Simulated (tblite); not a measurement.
C9H12P (charge +1).
Numbering: `[CH3:1][P@@H+:2]1[CH2:3][CH2:4][c:5]2[cH:6][cH:7][cH:8][cH:9][c:10]21` (hydrogens: H11, H12, H13 on C1; H14 on P2; H15, H16 on C3; H17, H18 on C4; H19 on C6; H20 on C7; H21 on C8; H22 on C9)
Bond orders are those of one Lewis drawing.

Computed with GFN2-xTB (tblite), gas phase: L-BFGS steps from a force-field or distance-geometry start until the largest atomic force falls under 0.01 eV/Å.

Step 37: E = -748.1726 eV
```
atom  x, y, z in Å  |  force x, y, z in eV/Å
C1     -2.7108    1.0356    0.5418    0.008  -0.002   0.003
P2     -1.5382    0.0714   -0.4343    0.005   0.008  -0.033
C3     -1.3371   -1.6661    0.0651   -0.007   0.022  -0.021
C4      0.1468   -1.9805   -0.2120   -0.006  -0.027   0.009
C5      0.9334   -0.7019   -0.1293   -0.001  -0.041   0.005
C6      2.3026   -0.6131    0.0491   -0.007   0.002  -0.005
C7      2.9048    0.6349    0.1095    0.008   0.012   0.012
C8      2.1602    1.7982   -0.0245   -0.020   0.015  -0.031
C9      0.7930    1.7326   -0.2229   -0.043  -0.014   0.000
C10     0.1912    0.4814   -0.2630   -0.010  -0.042   0.013
H11    -2.8120    2.0335    0.1130    0.011   0.003   0.003
H12    -3.6860    0.5473    0.5413    0.003  -0.004  -0.013
H13    -2.3449    1.1197    1.5658    0.006  -0.013   0.017
H14    -1.9482    0.1392   -1.7558   -0.004  -0.008   0.013
H15    -2.0175   -2.3355   -0.4629    0.002  -0.006   0.017
H16    -1.5512   -1.7354    1.1374   -0.006   0.023  -0.026
H17     0.5219   -2.7181    0.4976    0.012  -0.003   0.001
H18     0.2630   -2.4073   -1.2123    0.017   0.021   0.010
H19     2.9004   -1.5067    0.1439   -0.033  -0.008   0.016
H20     3.9682    0.7021    0.2702    0.042  -0.001  -0.014
H21     2.6452    2.7592    0.0227    0.028   0.019   0.002
H22     0.2048    2.6288   -0.3412   -0.005   0.041   0.020
```

Step 38: E = -748.1731 eV
```
atom  x, y, z in Å  |  force x, y, z in eV/Å
C1     -2.7104    1.0348    0.5431   -0.001   0.006   0.007
P2     -1.5385    0.0719   -0.4338    0.013  -0.006  -0.015
C3     -1.3378   -1.6653    0.0633    0.001  -0.006  -0.013
C4      0.1474   -1.9809   -0.2085   -0.016  -0.024   0.010
C5      0.9340   -0.7024   -0.1275   -0.003  -0.041   0.006
C6      2.3038   -0.6123    0.0472   -0.006   0.004   0.004
C7      2.9052    0.6363    0.1074    0.002   0.008   0.016
C8      2.1593    1.7991   -0.0260   -0.009   0.008  -0.031
C9      0.7918    1.7316   -0.2226   -0.027   0.000  -0.010
C10     0.1904    0.4802   -0.2606    0.014  -0.032   0.010
H11    -2.7993    2.0377    0.1234    0.014   0.009   0.007
H12    -3.6906    0.5567    0.5284    0.007  -0.010  -0.008
H13    -2.3519    1.1047    1.5710    0.000  -0.011   0.011
H14    -1.9485    0.1413   -1.7536   -0.010  -0.002  -0.017
H15    -2.0147   -2.3364   -0.4667   -0.007  -0.002   0.011
H16    -1.5564   -1.7362    1.1346   -0.001   0.024  -0.023
H17     0.5186   -2.7172    0.5047    0.017   0.002  -0.006
H18     0.2665   -2.4100   -1.2076    0.016   0.018   0.015
H19     2.9035   -1.5050    0.1402   -0.043  -0.004   0.016
H20     3.9689    0.7032    0.2684    0.031   0.004  -0.022
H21     2.6449    2.7603    0.0186    0.016   0.011   0.005
H22     0.2036    2.6273   -0.3444   -0.009   0.044   0.027
```

Question: Estimate the geometry and energy of step 39. (The exact step hangs on the optimiser's Hessian estimate; all steps are aligned on step 38, rigid shifts and turns removed.)

Answer: E = -748.1735 eV, largest force 0.045 eV/Å
```
atom  x, y, z in Å  |  force x, y, z in eV/Å
C1     -2.7101    1.0342    0.5440   -0.002   0.007   0.006
P2     -1.5387    0.0724   -0.4340    0.014  -0.015   0.001
C3     -1.3383   -1.6646    0.0617    0.006  -0.027  -0.005
C4      0.1474   -1.9816   -0.2061   -0.014  -0.013   0.008
C5      0.9343   -0.7034   -0.1259   -0.004  -0.022   0.007
C6      2.3044   -0.6116    0.0462   -0.003   0.005   0.014
C7      2.9056    0.6374    0.1063   -0.003   0.003   0.011
C8      2.1585    1.7998   -0.0275    0.002   0.001  -0.024
C9      0.7904    1.7308   -0.2222   -0.004   0.011  -0.016
C10     0.1900    0.4788   -0.2586    0.025  -0.009   0.004
H11    -2.7909    2.0402    0.1303    0.015   0.014   0.011
H12    -3.6932    0.5626    0.5201    0.009  -0.013  -0.003
H13    -2.3560    1.0946    1.5742   -0.005  -0.008   0.006
H14    -1.9490    0.1426   -1.7526   -0.012   0.003  -0.037
H15    -2.0129   -2.3372   -0.4687   -0.017  -0.001   0.002
H16    -1.5599   -1.7356    1.1322    0.001   0.023  -0.014
H17     0.5164   -2.7169    0.5092    0.019   0.001  -0.007
H18     0.2691   -2.4110   -1.2045    0.013   0.009   0.013
H19     2.9048   -1.5040    0.1384   -0.042  -0.004   0.017
H20     3.9701    0.7039    0.2666    0.009   0.008  -0.027
H21     2.6450    2.7612    0.0157    0.001  -0.001   0.004
H22     0.2025    2.6269   -0.3456   -0.008   0.030   0.030
```

The energy changes by -0.0004 eV. The first-order estimate −F·Δx gives -0.0005 eV and the mean of the old and new forces, exact on a quadratic surface, -0.0004 eV. The step makes an angle of 79° with the force vector and moves no atom by more than 0.011 Å.

What follows is the cost of the whole relaxation. Time: 0.4 s of wall time. Hardware: Arm Neoverse V2, one thread, no GPU (shared host).
